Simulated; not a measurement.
Species: the curium ion Cm37+. Configuration: [Kr] 4d10 4f13. All-electron calculation, non-relativistic Kohn-Sham, TPSS, spin-polarised, spherical densities, point nucleus; open shells are filled with parallel spins first (spin-orbit coupling, left out, can overturn this in heavy ions); meta-GGA in the generalised Kohn-Sham scheme; relativity is left out, which matters for an element this heavy. Program: a radial shooting solver on a logarithmic mesh with Libxc functionals.

Unscreened Slater integrals over Kohn-Sham orbitals (hartree). They are taken over the spin-up orbitals. Empty in this configuration: 5s.

integral,value
"F0(4f,4f)",2.9504
"F2(4f,4f)",1.5585
"F4(4f,4f)",1.0158
"F6(4f,4f)",0.74274
"F0(4f,4d)",2.8098
"F2(4f,4d)",1.4006
"F4(4f,4d)",0.90783
"G1(4f,4d)",1.4566
"G3(4f,4d)",0.99578
"G5(4f,4d)",0.72874
"F0(4f,4p)",2.7672
"F2(4f,4p)",1.3809
"G2(4f,4p)",1.0698
"G4(4f,4p)",0.78744
"F0(4f,5s)",1.7782
"G3(4f,5s)",0.16006
"F0(4d,4d)",2.7303
"F2(4d,4d)",1.4012
"F4(4d,4d)",0.95125
"F0(4d,4p)",2.6921
"F2(4d,4p)",1.3878
"G1(4d,4p)",1.6997
"G3(4d,4p)",1.0938
"F0(4d,5s)",1.7569
"G2(4d,5s)",0.17536
"F0(4p,4p)",2.6633
"F2(4p,4p)",1.3995
"F0(4p,5s)",1.7485
"G1(4p,5s)",0.17010
"F0(5s,5s)",1.4536

Derived for the open shells (J is the average intra-shell exchange parameter used in DFT+U). 4f: F4/F2 = 0.652, F6/F2 = 0.477, J = (286 F2 + 195 F4 + 250 F6)/6435 = 0.1289 hartree.

The run behind this needed 0.17 s of wall time on one thread (processor not recorded).
